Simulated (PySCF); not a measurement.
# What settings do to a single point of Ra(NC)2

The sound run of Ra(NC)2 (singlet) uses PySCF 2.14.0, RKS PBE0, Ra CRENBL with ECP78, N def2-SVP, C def2-SVP; non-relativistic Hamiltonian with scalar-relativistic core potentials where named; density fitting; no spin-orbit coupling, grid (50, 194), threshold 1e-8 Eh and 55 cycles, at the relaxed geometry:

```xyz
5

Ra    0.9275    0.0170    0.0000
N    -0.3352   -0.0061    2.2421
C    -0.3448   -0.0063    3.4238
N    -0.3352   -0.0061   -2.2421
C    -0.3448   -0.0063   -3.4238
```

There Ra1 has a Mulliken charge of 1.27 e and the dipole about the centre of mass is 8.42 D. Each run below changes one thing and starts from free metal ions and neutral atoms unless it says otherwise; with 55 cycles, smearing, a level shift and second-order steps follow where DIIS fails, and their cycles count. Energy shifts count from the sound run.

| change | outcome | cycles | energy shift (eV) | largest force component (eV/Å) | charge on Ra1 (e) | dipole about the centre of mass (D) |
| --- | --- | --- | --- | --- | --- | --- |
| grid (99, 590) | converged | 11 | -0.0028 | 0.01 | 1.27 | 8.42 |
| cycle limit 8 | not converged | 8 | – | – | – | – |
| all coordinates × 1.05 | converged | 12 | 0.47 | 5.48 | 1.28 | 9.09 |
| C3 put 0.8 Å from Ra1, limit 96 cycles | converged | 16 | 200.68 | 641.46 | 0.81 | 7.78 |

Q: How does the run with this change end: start from a density of up to 30 smeared cycles (not counted)?

A: outcome converged, cycles 7, energy shift (eV) 0.0000, largest force component (eV/Å) 0.00, charge on Ra1 (e) 1.27, dipole about the centre of mass (D) 8.42.

Unsound on purpose, so not properties of the compound: C3 put 0.8 Å from Ra1, limit 96 cycles.

Forces carry noise of the integration grid, about 0.01 to 0.03 eV/Å.

No frequency check is given that shows the relaxed geometry to be a minimum, and it was reached by following one of several unstable modes of a saddle point.

Timing: 8 timed runs behind this (inputs of 5 atoms; 1 unconverged or failed) lasted 0.8 to 25 s of wall time each (median 4 s), on 2 threads of Arm Neoverse V2. The hosts were shared with other jobs, which can slow a run.
